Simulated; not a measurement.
Reactions of GaH5InNO (`[OH][GaH][NH][InH2]`).

Isolated molecules relaxed with PBE0-D4/def2-TZVP; ΔE leaves out vibrations. CBS: MP2 limit from def2 TZ/QZ plus the TZ coupled-cluster correction, frozen cores. This one scheme is used for every species. Functionals use def2-TZVPP. def2 core potentials past Kr. For As, Br, Ga, Ge, In outer-core shells are correlated without core-valence functions, which leaves a few kJ/mol of doubt a bond. Scalar relativity is left out up to krypton. Each species was taken in one conformer, which may not be the lowest.

```csv
reaction,revPBE-D4 (kJ/mol),LDA (SPW92) (kJ/mol),PBE-D4 (kJ/mol)
`[OH][GaH][NH][InH2]` + CH₃OH → `C[O][GaH][OH]` + `[NH2][InH2]`,-8,-10,-7
`[OH][GaH][NH][InH2]` + H₂S → `[OH][GaH][SH]` + `[NH2][InH2]`,-45,-45,-46
`[OH][GaH][NH][InH2]` + HBr → `[OH][GaH][Br]` + `[NH2][InH2]`,-83,-81,-85
`[OH][GaH][NH][InH2]` + `[SiH3]N[SiH3]` → `[SiH3][N]([SiH3])[InH2]` + `[NH2][GaH][OH]`,-7,-7,-7
`[OH][GaH][NH][InH2]` + `C[NH][GeH3]` → `C[N]([GeH3])[InH2]` + `[NH2][GaH][OH]`,3,-1,3
`[OH][GaH][NH][InH2]` + H₂ → `[InH3]` + `[NH2][GaH][OH]`,19,11,18
`[OH][GaH][NH][InH2]` + H–F → `[OH][GaH][F]` + `[NH2][InH2]`,-36,-34,-37
`[OH][GaH][NH][InH2]` + arsine → `[AsH2][InH2]` + `[NH2][GaH][OH]`,-42,-44,-44
`[OH][GaH][NH][InH2]` + HCl → `[OH][GaH][Cl]` + `[NH2][InH2]`,-73,-71,-74
`[OH][GaH][NH][InH2]` + silanol → `[SiH3][O][InH2]` + `[NH2][GaH][OH]`,-26,-21,-25
```

Question: Give the CCSD(T)/CBS values in the same order. (An estimate is asked.)

Answer: Computed: 0, -33, -75, -10, 0, 27, -23, -36, -64, -26 kJ/mol.

Largest T1 diagnostic: 0.016, for `[NH2][InH2]`.

Wall times of runs on species here (2 to 12 atoms): revPBE-D4/def2-TZVPP single point (23 runs), 0.1 to 3.1 s each on 2 to 4 threads, plus one NVIDIA H100 GPU for one of the runs; PBE0-D4/def2-TZVP vibrational analysis (23 runs), 0.15 s to 3.5 min each on 2 to 4 threads, plus one NVIDIA H100 GPU for 2 of the runs. They ran on AMD EPYC 7R13 or Arm Neoverse V1 (where recorded). Some hosts and some GPUs were shared with other jobs. The program was a development build.
